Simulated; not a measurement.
All-electron atom: the berkelium ion Bk3+ in [Rn] 5f7 6d1 (not the ground configuration).

Method: Dirac Kohn-Sham, PBE, spin-unpolarised, spherical densities, point nucleus; open shells fill j = l - 1/2 first; computed with a radial shooting solver on a logarithmic mesh with Libxc functionals.

Energy parts (eV):
| part | energy |
|---|---|
| total | -876951.97 |
| kinetic | 1112254.41 |
| electron-nucleus | -2296139.10 |
| Hartree | 321301.02 |
| exchange-correlation | -14368.30 |

Orbitals (lengths in bohr, moments of r in powers of bohr; r(90%) holds 90 % of the orbital's charge):
orbital,occ.,eigenvalue (eV),<1/r>,r(90%)
1s1/2,2,-132043.4,136.2,0.0234
2s1/2,2,-25193.56,34.81,0.0826
2p1/2,2,-24322.89,34.64,0.0712
2p3/2,4,-19320.44,24.24,0.0857
3s1/2,2,-6490.603,12.56,0.201
3p1/2,2,-6097.092,12.44,0.193
3p3/2,4,-4928.277,9.677,0.220
3d3/2,4,-4323.094,9.581,0.196
3d5/2,6,-4093.811,9.058,0.203
4s1/2,2,-1728.698,5.386,0.420
4p1/2,2,-1549.096,5.265,0.422
4p3/2,4,-1236.238,4.319,0.474
4d3/2,4,-956.0032,4.144,0.478
4d5/2,6,-899.6672,3.960,0.494
4f5/2,6,-530.6363,3.713,0.491
4f7/2,8,-515.3076,3.644,0.499
5s1/2,2,-418.1818,2.427,0.847
5p1/2,2,-345.7985,2.312,0.883
5p3/2,4,-266.9754,1.955,0.996
5d3/2,4,-161.7665,1.738,1.12
5d5/2,6,-149.9761,1.666,1.16
6s1/2,2,-85.3047,1.033,1.85
6p1/2,2,-63.3582,0.9238,2.06
6p3/2,4,-49.7972,0.7763,2.39
5f5/2,6,-36.2999,1.181,1.76
5f7/2,1,-34.6462,1.151,1.81
6d3/2,1,-25.2937,0.5601,3.34
7s1/2,0,-24.4772,0.4241,4.23
6d5/2,0,-24.1655,0.5358,3.48
7p1/2,0,-19.2555,0.3675,4.87
7p3/2,0,-16.9486,0.3276,5.41

The highest occupied level is 6d3/2 at -25.294 eV. Summed over all electrons, <r^2> = 52.34 bohr^2, which gives a Langevin (diamagnetic) susceptibility term of -41.5 x 10^-6 cm^3/mol.

Time and hardware: the calculation behind this took 0.27 s on one thread (processor not recorded).
